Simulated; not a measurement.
Reactions of CH$_{6}$BClOSi, SMILES `C[SiH2]B(O)Cl`.

Gas-phase electronic energies from the program, PBE0-D4/def2-TZVP geometries. CCSD(T)/CBS adds triple-zeta CCSD(T) − MP2 to the extrapolated MP2 energy (def2 sets, frozen cores). This one scheme is used for every species. Triplets are unrestricted, without spin–orbit coupling. For Ge outer-core shells are correlated without core-valence functions, which leaves a few kJ/mol of doubt a bond. Scalar relativity is left out up to krypton. Each species was taken in one conformer, which may not be the lowest.

(1) Order these by ΔE at CCSD(T)/CBS, lowest first. (An estimate is asked.)
A. `C[SiH2]B(O)Cl` + NH₃ → `N[SiH2]B(O)Cl` + CH₄
B. `C[SiH2]B(O)Cl` + H₂O → `C[SiH2]B(O)O` + HCl
C. `C[SiH2]B(O)Cl` + `[OH][GeH3]` → `C[SiH2][O][GeH3]` + `OBCl`
D. `C[SiH2]B(O)Cl` + HCl → `OB(Cl)Cl` + `C[SiH3]`
E. `C[SiH2]B(O)Cl` → `[CH2]` (triplet) + `OB([SiH3])Cl`
F. `C[SiH2]B(O)Cl` + H₂ → `C[SiH2]BO` + HCl
G. `C[SiH2]B(O)Cl` + `OC(F)(F)F` → `C[SiH2]OC(F)(F)F` + `OBCl`
H. `C[SiH2]B(O)Cl` → `OBCl` + `C[SiH]`

Largest T1 diagnostic: 0.013, for `OB([SiH3])Cl`.

Results:

(1) C (-1.40 eV), G (-1.25 eV), D (-1.00 eV), A (-0.51 eV), B (-0.29 eV), F (+0.83 eV), H (+2.17 eV), E (+4.88 eV).

Wall-clock times of runs on species here: PBE0-D4/def2-TZVP vibrational analysis (15 runs), 0.15 s to 2.9 min each. They ran on 2 to 4 threads of various AMD EPYC, Arm Neoverse and Intel Xeon processors (where recorded). Some shared hosts; development build.
